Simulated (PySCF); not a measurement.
Where the electron goes

Species: 1-methyl-1,4-cyclohexadiene, C7H10.
Bonds: C1–C2, C2–C3 (double), C3–C4, C4–C5, C5–C6 (double), C6–C7, C2–C7. Hydrogens: H8, H9, H10 on C1; H11 on C3; H12, H13 on C4; H14 on C5; H15 on C6; H16, H17 on C7.

Level of theory: TDDFT wB97X-D/def2-SVPD, vertical, gas phase, core orbitals frozen in the response (PySCF). Geometry: GFN2-xTB; no solvent, vibrations or thermal averaging.

Kohn–Sham orbitals with the atoms that hold most of them (Löwdin shares over 4%, at most four atoms; ? is withheld):

```json
{"orbital": "LUMO+2", "ε (eV)": "2.86", "atoms": "C3 14%, C5 13%, C2 13%, C6 13%"}
{"orbital": "LUMO+1", "ε (eV)": "2.38", "atoms": "C1 17%, C3 10%, C7 9%, C6 8%"}
{"orbital": "LUMO", "ε (eV)": "2.33", "atoms": "C6 19%, C5 19%, C2 15%, C3 15%"}
{"orbital": "HOMO", "ε (eV)": "?", "atoms": "?"}
{"orbital": "HOMO-1", "ε (eV)": "-9.17", "atoms": "?"}
{"orbital": "HOMO-2", "ε (eV)": "-10.55", "atoms": "C7 14%, C2 12%, C6 12%, C4 12%"}
{"orbital": "HOMO-3", "ε (eV)": "-11.57", "atoms": "C3 14%, C2 14%, C4 13%, C7 10%"}
```

Q: Give the leading atoms of the HOMO.

A: C3 (bonded to 2 C and H) 21%; C2 (bonded to 3 C) 20%; C6 (bonded to 2 C and H) 10%; C5 (bonded to 2 C and H) 9%.

Q: Which atoms hold the HOMO-1, and with what shares?

A: C5 (bonded to 2 C and H) 26%; C6 (bonded to 2 C and H) 26%; C3 (bonded to 2 C and H) 14%; C2 (bonded to 3 C) 12%.

Q: What is the HOMO energy, and the HOMO–LUMO gap?

A: ε(HOMO) = -8.37 eV; the gap is 10.70 eV (0.3932 hartree).

Q: The HOMO–LUMO gap is 10.70 eV. Where does the response calculation put the lowest singlet, and from which orbitals?

A: S1 is at 6.24 eV (f = 0.0032), 4.46 eV below the gap, made of HOMO→LUMO (98%). 

Q: Give energy, strength and leading configuration of S1, S2 and S7, and follow the Löwdin shares of the leading atoms from the occupied to the empty orbital.

A: 
- S1 (6.24 eV, f 0.0032), HOMO→LUMO (98%): C3 21% → 15%, C2 20% → 15%, C6 10% → 19%, C5 9% → 19%
- S2 (6.65 eV, f 0.0031), HOMO→LUMO+1 (87%): C3 21% → 10%, C2 20% → at most 8%, C1 at most 10% → 17%
- S7 (7.81 eV, f 0.0011), HOMO-2→LUMO (94%): C7 14% → at most 15%, C2 12% → 15%, C6 12% → 19%, C5 at most 12% → 19%

Löwdin shares depend on the basis, the more so with diffuse functions.

Timing: the TDDFT wB97X-D/def2-SVPD run behind this (17 atoms in its input) took 37 s on one thread (processor not recorded).
